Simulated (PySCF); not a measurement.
cis-Zr(py)2F4, C₁₀H₁₀F₄N₂Zr (singlet state).
Bonds: Zr1–N2, Zr1–F13, Zr1–N14, Zr1–F25, Zr1–F26, Zr1–F27, N2–C3, N2–C7, C3–C4, C4–C5, C5–C6, C6–C7, N14–C15, N14–C19, C15–C16, C16–C17, C17–C18, C18–C19. Hydrogens: H8 on C3; H9 on C4; H10 on C5; H11 on C6; H12 on C7; H20 on C15; H21 on C16; H22 on C17; H23 on C18; H24 on C19.

Definitions: NICS(0) = −σiso at the ring centroid; NICS(1) = −σiso and NICS(1)zz = −σzz at ±1 Å along the ring normal z. Level: GIAO KT2/pcSseg-1 (def2-TZVP on Zr) (PySCF, non-relativistic apart from core potentials, gas phase) on the PBE0-D3(BJ)/def2-SVP geometry, one conformer. Atoms past krypton carry core potentials. Spin–orbit coupling is left out although an atom past zinc is present.

Ring bond lengths (Å): N2–C3 1.338, C3–C4 1.390, C4–C5 1.392, C5–C6 1.393, C6–C7 1.391, C7–N2 1.339; N14–C15 1.338, C15–C16 1.390, C16–C17 1.392, C17–C18 1.393, C18–C19 1.390, C19–N14 1.338.

Task: What do the NICS probes read (ppm)?

Result: 
```tsv
ring	type	NICS(0)	NICS(1), two faces	NICS(1)zz, two faces	rms pucker (Å)	centre to ring atoms, mean (Å)
N2–C3–C4–C5–C6–C7	6-membered ring with N	-7.5	-10.9 / -10.6	-27.1 / -27.2	0.00	1.37
N14–C15–C16–C17–C18–C19	6-membered ring with N	-7.5	-10.9 / -10.6	-27.1 / -27.2	0.00	1.37
```

Task: What can be read from them?

Result: 
- N2–C3–C4–C5–C6–C7: mean NICS(1)zz -27.2 ppm, shielded.
- N14–C15–C16–C17–C18–C19: mean NICS(1)zz -27.2 ppm, shielded.

Task: Give the inner angles of the rings.

Result: 
- N2–C3–C4–C5–C6–C7: N2 119.2°, C3 122.3°, C4 118.7°, C5 118.8°, C6 118.8°, C7 122.2°; sum 720.0° against 720° for a flat convex ring.
- N14–C15–C16–C17–C18–C19: N14 119.2°, C15 122.2°, C16 118.7°, C17 118.8°, C18 118.8°, C19 122.2°; sum 720.0° against 720° for a flat convex ring.

Task: How do the values depend on the level or the medium?

Result: 
```tsv
level	NICS(0), N2–C3–C4–C5–C6–C7	mean NICS(1)zz, N2–C3–C4–C5–C6–C7	NICS(0), N14–C15–C16–C17–C18–C19	mean NICS(1)zz, N14–C15–C16–C17–C18–C19
KT2/pcSseg-1 (def2-TZVP on Zr), gas	-7.5	-27.2	-7.5	-27.2
PBE0/pcSseg-1 (def2-TZVP on Zr), gas	-7.6	-28.2	-7.6	-28.2
```

The geometry is the same throughout.

Wall times with 27 atoms in the input: KT2/pcSseg-1 Zr:def2-TZVP NMR shielding, 77 s; PBE0/pcSseg-1 Zr:def2-TZVP NMR shielding, 79 s. They ran on 2 threads of AMD EPYC 9R45. Each time covers all that its run computed. The hosts were shared with other jobs, which can slow a run.
